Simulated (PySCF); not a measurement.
Structure problem from calculated spectra and properties.

Elements present: C, F, H and Si. Monoisotopic mass: 90.0301 u.

* XPS: Si2p3/2 107.5, C1s 290.2 (×2), C1s 291.0, F1s 692.0, Si1s 1847.4 eV [ΔSCF SCAN, pcX-2 on the ionised atom, pcseg-1 elsewhere, spin-free X2C, 2p3/2 from a spin–orbit splitting computed afterwards within the 2p shell]
* NMR, other nuclei: isotropic shieldings of nuclei other than C and H, by class: 315 (1 F), 314 (1 Si) ppm [GIAO PBE/pcSseg-2]
* Valence photoelectron: vertical ionisation energy: 10.44 eV [ΔSCF CAM-B3LYP/def2-SVPD]
* UV, strongest line: among the 10 lowest singlet transitions: S6 at 8.44 eV (147 nm, f = 0.127) [TDDFT CAM-B3LYP/def2-SVPD]
* Rotational structure: rotational constants A, B, C: 7.931, 3.042, 2.544 GHz [PBE0-D3(BJ)/def2-SVP]
* Triplet: lowest triplet excitation (Tamm–Dancoff): 7.10 eV [TDA CAM-B3LYP/def2-SVPD]
* 13C NMR: chemical shifts (computed TMS as zero) by class: 24.3 (2 C), 14.3 (1 C) ppm [GIAO PBE/pcSseg-2]

The electronic properties come from PySCF, for the isolated species, density fitting. Levels stand in brackets. The structure is a single PBE0-D3(BJ)/def2-SVP conformer in the gas phase; no vibrational or solvent corrections. Each NMR value is the plain mean over a class of atoms that symmetry, rotation or inversion makes alike.

Question: Which formula fits the mass and the elements?

Answer: C3H7FSi (calculated 90.0301). No other formula that holds each of these elements comes within 0.0003 u with a fitting electron parity and a possible valence count.

Question: Give a SMILES that accounts for the data.

Answer: Numbering: `[F:1][SiH:2]1[CH2:3][CH2:4][CH2:5]1`. Its formula, C3H7FSi, gives 1 degree of unsaturation: 1 ring and 0 π bonds in the structure found. 3 carbons fall into 2 classes; from least to most shielded: ring sp3 carbon bound to silicon [C3/C5] (24.3 ppm, 2 C), four-membered-ring carbon [C4] (14.3 ppm). The other shieldings belong to: 315 ppm, silicon-bound fluorine [F1]; 314 ppm, fluorine-bound silicon [Si2]. The core levels belong to: Si2p3/2 107.5 eV, fluorine-bound silicon [Si2]; C1s 290.2 eV, sp3 carbon bound to silicon [C3/C5]; C1s 291.0 eV, four-membered-ring carbon [C4]; F1s 692.0 eV, silicon-bound fluorine [F1]; Si1s 1847.4 eV, fluorine-bound silicon [Si2]. The first electron is taken from the HOMO, whose largest Löwdin shares are 0.19 on the fluorine-bound silicon, 0.16 on each of 2 atoms of one kind (sp3 carbon bound to silicon) and 0.15 on the four-membered-ring carbon. The optimised geometry has point group Cs and is an asymmetric top. Structure: `C1CC[SiH]1F`. Computed isomers that give other values at the same levels: `F[C@H]1CC[SiH2]1` (13C chemical shifts (computed TMS as zero) by class: 91.4 (1 C), 37.4 (1 C), -1.3 (1 C) ppm); `C[C@@H]1[SiH2][C@@H]1F` (13C chemical shifts (computed TMS as zero) by class: 84.8 (1 C), 14.4 (1 C), 11.5 (1 C) ppm); `C[C@@H]1[SiH2][C@H]1F` (13C chemical shifts (computed TMS as zero) by class: 88.5 (1 C), 17.4 (1 C), 17.2 (1 C) ppm). The assignments are read from this structure; whether some other isomer fits the data as well wasn't checked.

Time and hardware: 7 timed runs behind this (inputs of 12 atoms) took 36 to 73 s of wall time each (median 48 s), on one thread (processor not recorded). Among them: PBE/pcSseg-2 NMR shielding (4 runs), 36 to 48 s each; TDDFT CAM-B3LYP/def2-SVPD, 54 s; PBE0-D3(BJ)/def2-SVP geometry optimisation, 73 s. The times give a sense of scale, and aren't a controlled comparison.
